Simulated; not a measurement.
Which is lower?

The two ends of one reaction step of CH₆O₂Si, closed shell (PBE0-D4/def2-TZVP).

A:

```
10
angstrom
H -1.8196 1.6056 1.0152
Si 1.5844 0.0084 0.0167
C 0.4179 -1.3166 -0.0654
H 0.8554 -2.3166 -0.1002
O -0.8865 -1.3858 0.1542
H -1.2785 -0.4851 0.1579
O -1.7403 1.1944 0.1501
H 2.8228 -0.3428 -0.7157
H 1.0753 1.3712 -0.3140
H -1.0310 1.6671 -0.2988
```

B:

```xyz
10
angstrom
H 0.9066 1.0157 1.3438
Si 1.1071 0.3546 0.0369
C 0.2077 -1.3690 -0.0331
H 0.8756 -2.2611 -0.0472
O -0.9857 -1.5603 -0.0664
H -1.7666 0.1055 0.1438
O -1.6246 1.0555 0.2931
H 2.5426 -0.0352 -0.0817
H 0.7633 1.1932 -1.1334
H -2.0259 1.5012 -0.4558
```

Basis: def2-TZVPP; cores frozen in the correlated methods. B3LYP uses VWN-RPA correlation.

Which structure is lower at CCSD(T), and by how much? (An estimate is asked for; the value comes from the calculation.)

The calculation gives: B, by 90.4 kJ/mol (electronic energy, against the other). By their contacts, A is a complex of CH₄OSi ([OH][CH][SiH2]) + H₂O and B is a complex of CH₄OSi ([O][CH][SiH3]) + H₂O.

All methods give the same order:

```csv
method,E(B) − E(A) (kJ/mol)
SPW92,-45.4
PBE-D4,-65.5
BLYP-D4,-77.7
r2SCAN-D4,-75.1
B97M-V,-76.6
PBE0-D4,-78.5
B3LYP-D4,-86.8
r2SCAN0-D4,-84.1
BHLYP-D4,-104.3
CAM-B3LYP-D4,-98.3
wB97X-V,-109.2
wB97M-V,-98.4
B2PLYP,-91.3
PBE-QIDH,-91.0
RPA on PBE,-92.2
HF,-141.1
MP2,-95.1
CCSD,-101.1
CCSD(T),-90.4
```

No T1 diagnostic of these runs exceeds 0.018. The restricted Hartree–Fock reference is unstable towards an unrestricted one at one or more of these structures. A large double-excitation amplitude points to some diradical character; no triplet was computed.

Labels in which every atom is bracketed show which atoms are joined, not bond orders.

For scale, one of the runs: CCSD(T)/def2-TZVPP, 219 basis functions, launched by `dft run in.yaml --threads 4 --pin off --events-out ev --progress --plain --max-ram 9574MiB`. Time: 59 s of wall clock on 4 CPU threads of an Arm Neoverse V2; the host was shared. Peak host memory: 3.4 GiB.
